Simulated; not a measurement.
```yaml
crystal:
  periodic: [false, false, false]
  atoms:
    - {symbol: Ru, position_ang: [0.000610, 0.000452, -0.000323]}
    - {symbol: N, position_ang: [0.486851, 0.084154, 2.012212]}
    - {symbol: C, position_ang: [1.779827, 0.005807, 1.779505]}
    - {symbol: N, position_ang: [2.013219, -0.075102, 0.486795]}
    - {symbol: H, position_ang: [0.136179, 0.353447, 2.921853]}
    - {symbol: H, position_ang: [2.561344, 0.007311, 2.561413]}
    - {symbol: H, position_ang: [2.923475, -0.343519, 0.137142]}
    - {symbol: N, position_ang: [-2.014021, 0.477735, -0.083708]}
    - {symbol: C, position_ang: [-1.787519, 1.771300, 0.002290]}
    - {symbol: N, position_ang: [-0.496016, 2.010314, 0.086265]}
    - {symbol: H, position_ang: [-2.921266, 0.124080, -0.357096]}
    - {symbol: H, position_ang: [-2.573077, 2.549163, 0.003215]}
    - {symbol: H, position_ang: [-0.150957, 2.920338, 0.361250]}
    - {symbol: N, position_ang: [0.093258, -2.011007, -0.489385]}
    - {symbol: C, position_ang: [0.007385, -1.777174, -1.781703]}
    - {symbol: N, position_ang: [-0.081574, -0.484667, -2.013136]}
    - {symbol: H, position_ang: [0.369856, -2.919359, -0.141102]}
    - {symbol: H, position_ang: [0.009220, -2.558178, -2.564131]}
    - {symbol: H, position_ang: [-0.356815, -0.135105, -2.921376]}
basis:
  gaussian: {orbitals: def2-TZVP}
magnetization: {spin_polarized: false, initial_magnetization: 1}
hamiltonian: {xc: {name: wB97X-V}}
scf: {omitted_lower_state_checks: [starts]}
output: {forces: true}
```

```sh
$ dft run in.yaml --threads 4 --pin off --events-out ev --progress --plain --max-ram 6963MiB
```

It prints (some lines left out):

```
Functional definition: wB97X-V
2231 factors; their error is unknown
563 factors; integrals over basis functions are off by at most 9.0e-6 eV
mean field evaluation 1: about -14767.4557 eV, gradient 8.2e1 eV
mean field evaluation 2: about -14768.0124 eV, gradient 8.2e1 eV
mean field evaluation 4: about -14780.6545 eV, gradient 8.2e0 eV
mean field evaluation 8: about -14780.7971 eV, gradient 9.2e-2 eV
mean field evaluation 16: about -14780.7982 eV, gradient 2.3e-3 eV
mean field evaluation 32: about -14780.7982 eV, gradient 2.2e-5 eV
mean field -14780.79815196 eV, -543.1843132996 hartree, gradient 2.2e-5 eV, S^2 0.750000; 0 other end points of the search recorded, 0 dependent functions left out
reference -14780.79814905 eV, -543.1843131927 hartree; 43, 42 occupied and 330, 331 virtual orbitals, 2231 factors
Total energy: -14780.79814905 eV, -543.1843131927 hartree
Atom 0 at     0.000610     0.000452    -0.000323 Å, force    -0.001023    -0.000893     0.001637 eV/Å
Atom 1 at     0.486851     0.084154     2.012212 Å, force    -0.063930     0.042453     0.242430 eV/Å
Atom 2 at     1.779827     0.005807     1.779505 Å, force     0.253634    -0.000709     0.254387 eV/Å
Atom 3 at     2.013219    -0.075102     0.486795 Å, force     0.241186    -0.041133    -0.064401 eV/Å
Atom 4 at     0.136179     0.353447     2.921853 Å, force     0.124024    -0.076331    -0.168313 eV/Å
Atom 5 at     2.561344     0.007311     2.561413 Å, force    -0.218178     0.000519    -0.218825 eV/Å
Atom 6 at     2.923475    -0.343519     0.137142 Å, force    -0.166882     0.075464     0.123740 eV/Å
Atom 7 at    -2.014021     0.477735    -0.083708 Å, force    -0.240380    -0.067189    -0.042589 eV/Å
Atom 8 at    -1.787519     1.771300     0.002290 Å, force    -0.255700     0.254062    -0.002889 eV/Å
Atom 9 at    -0.496016     2.010314     0.086265 Å, force     0.062844     0.239228     0.044092 eV/Å
Atom 10 at    -2.921266     0.124080    -0.357096 Å, force     0.166183     0.125541     0.077490 eV/Å
Atom 11 at    -2.573077     2.549163     0.003215 Å, force     0.220020    -0.217303     0.001239 eV/Å
Atom 12 at    -0.150957     2.920338     0.361250 Å, force    -0.122826    -0.165367    -0.077436 eV/Å
Atom 13 at     0.093258    -2.011007    -0.489385 Å, force     0.044878    -0.240324     0.063150 eV/Å
Atom 14 at     0.007385    -1.777174    -1.781703 Å, force    -0.000189    -0.255275    -0.254181 eV/Å
Atom 15 at    -0.081574    -0.484667    -2.013136 Å, force    -0.043074     0.066292    -0.239547 eV/Å
Atom 16 at     0.369856    -2.919359    -0.141102 Å, force    -0.078470     0.167022    -0.123536 eV/Å
Atom 17 at     0.009220    -2.558178    -2.564131 Å, force     0.000729     0.218823     0.218347 eV/Å
Atom 18 at    -0.356815    -0.135105    -2.921376 Å, force     0.077153    -0.124880     0.165206 eV/Å
Dipole moment:    -0.000996    -0.000781     0.000483 e Å
Checks for a lower state left out: starts
```

Run time 3.7 min (4 threads of Arm Neoverse V1 on a shared host), peak host memory 2.7 GiB.

In the def2 sets Ru takes a core potential; there is no spin–orbit coupling.

With spin_polarized false and unpaired electrons the run is restricted open-shell.
